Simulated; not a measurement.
# Ligand exchange: SiH(CH3)F2 + CH7FSi2 → SiH(SiH3)F2 + C2H7FSi

Species: SiH(CH3)F2, singlet; CH7FSi2 `F[SiH2]C[SiH3]`, singlet; SiH(SiH3)F2, singlet; C2H7FSi `CC[SiH2]F`, singlet. The partners trade CH3 for SiH3: Si–CH3 and C–SiH3 bonds give way to Si–SiH3 and C–CH3.

Shapes, held fixed at every level: PBE0-D4/def2-TZVP. Flexible molecules stand in one conformer, not always the lowest. Programs: an electronic-structure code. Electronic energies: no zero-point or thermal term.

Q: Estimate ΔE of this reaction.

A: The highest level, CCSD(T)/CBS estimate, gives ΔE = +83.3 kJ/mol; the levels span +77.2 to +91.7. The column of differences is taken from that level and isn't an error. No measured value is set beside it here. The CBS estimate extrapolates MP2 from def2-TZVPP and def2-QZVPP and adds CCSD(T) − MP2 in the triple-zeta set, cores frozen.

```json
{"level": "B3LYP-D4/def2-TZVPP", "kind": "global hybrid", "ΔE (kJ/mol)": "+77.2", "less CCSD(T)/CBS estimate": "-6.1"}
{"level": "wB97M-V/def2-TZVPP", "kind": "range-separated hybrid", "ΔE (kJ/mol)": "+88.0", "less CCSD(T)/CBS estimate": "+4.7"}
{"level": "wB97X-V/def2-TZVPP", "kind": "range-separated hybrid", "ΔE (kJ/mol)": "+78.1", "less CCSD(T)/CBS estimate": "-5.2"}
{"level": "B2PLYP/def2-TZVPP", "kind": "double hybrid", "ΔE (kJ/mol)": "+81.5", "less CCSD(T)/CBS estimate": "-1.8"}
{"level": "MP2/def2-TZVPP", "kind": "perturbation theory", "ΔE (kJ/mol)": "+91.7", "less CCSD(T)/CBS estimate": "+8.4"}
{"level": "CCSD(T)/def2-TZVPP", "kind": "coupled cluster or CI", "ΔE (kJ/mol)": "+82.8", "less CCSD(T)/CBS estimate": "-0.5"}
{"level": "CCSD/def2-TZVPP", "kind": "coupled cluster or CI", "ΔE (kJ/mol)": "+82.9", "less CCSD(T)/CBS estimate": "-0.4"}
{"level": "CCSD(T)/CBS estimate", "kind": "coupled cluster or CI", "ΔE (kJ/mol)": "+83.3", "less CCSD(T)/CBS estimate": "0.0"}
```

Run times: 23 of the runs behind this (inputs of 8 to 11 atoms) took 3.5 s to 2.1 min of wall time each (median 9 s), on 2 to 4 threads of AMD EPYC 7R13 or Arm Neoverse V2 (where recorded), plus one NVIDIA H100 GPU for 3 of the runs. For example: B3LYP-D4/def2-TZVPP single point (4 runs), 3.5 to 5 s each on 2 to 4 threads; PBE0-D4/def2-TZVP vibrational analysis (3 runs), 1.7 to 2.1 min each on 2 threads, plus one NVIDIA H100 GPU for one of the runs. This isn't a like-for-like benchmark. Some hosts and some GPUs were shared, and the program was a development build.
